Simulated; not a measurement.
A nudged elastic band was laid between two geometries of C2H6AlCl + H2 (12 atoms, charge 0, multiplicity 1).

Level of theory: RKS PBE-D4/def2-SVP.

```
movable images  : 5
climbing image  : yes
spring          : 5.0 eV/Å²
optimiser       : quadratic models (default)
start path      : through a guess of the saddle point
force threshold : 0.05 eV/Å
iteration limit : 60
end points      : relaxed
```

Image 0:

```xyz
12
Properties=species:S:1:pos:R:3
Al -0.163 0.513 0.166
C 1.657 0.119 0.768
C -0.902 0.068 -1.591
Cl -1.340 1.802 1.418
H -0.924 -1.575 1.025
H -1.313 -1.057 1.449
H 2.350 0.923 0.436
H 1.731 0.069 1.874
H 2.045 -0.833 0.347
H -2.011 0.027 -1.584
H -0.517 -0.901 -1.976
H -0.613 0.844 -2.334
```

Image 6:

```xyz
12
Properties=species:S:1:pos:R:3
Al -1.195 0.285 0.404
C 1.545 -0.327 0.847
C -0.949 0.000 -1.514
Cl -1.156 2.304 1.122
H 0.771 -1.111 0.982
H -1.712 -0.803 1.449
H 1.136 0.699 0.968
H 2.302 -0.474 1.639
H 2.003 -0.426 -0.154
H -1.890 0.247 -2.055
H -0.696 -1.053 -1.758
H -0.158 0.658 -1.930
```

Which bonds break or form, and what moves?

Bonds broken: Al1–C2, H5–H6. Bonds formed: Al1–H6, C2–H5. C2H6AlCl + H2 becomes CH4 + CH4AlCl.

What energy profile does the band end with?

The forces met the threshold. The highest image is number 3 of 0 to 6, 97.0 kJ/mol above the first end and 123.5 kJ/mol above the last; the last end lies 26.6 kJ/mol below the first. A vibrational analysis at the climbing image gives one clearly imaginary mode, 1181i cm⁻¹: a first-order saddle point. The orbitals stay closed-shell, which can raise the energy where a bond breaks towards radicals; this wasn't checked here.

```csv
image,path coordinate (Å),energy (kJ/mol),Al1–C2 (Å),H5–H6 (Å),Al1–H6 (Å)
0,0.00,0.0,1.96,0.77,2.33
1,0.68,2.5,1.96,0.77,2.36
2,1.35,25.2,1.97,0.79,2.11
3,2.03,97.0,2.13,1.08,1.76
4,2.82,-8.1,2.57,1.83,1.60
5,3.60,-25.7,2.84,2.38,1.60
6,4.39,-26.6,2.84,2.55,1.59
```

What is the geometry of the highest image?


```xyz
12
Properties=species:S:1:pos:R:3
Al -0.616 0.342 0.284
C 1.370 -0.172 0.858
C -0.936 0.056 -1.616
Cl -1.238 2.065 1.370
H 0.078 -0.845 1.231
H -0.977 -1.080 1.254
H 1.731 0.822 0.505
H 1.725 -0.255 1.905
H 1.860 -0.947 0.236
H -2.015 0.131 -1.863
H -0.578 -0.941 -1.946
H -0.405 0.823 -2.217
```

What are the harmonic wavenumbers there?

1181i, 61, 99, 137, 148, 196, 401, 436, 496, 607, 655, 688, 702, 708, 1009, 1165, 1172, 1193, 1371, 1376, 1382, 1406, 1662, 1951, 2949, 2972, 3044, 3068, 3077, 3093 cm⁻¹.

Time of the run: 110 s on 2 threads of Arm Neoverse V2, with other jobs on the host, peak memory 0.14 GiB.
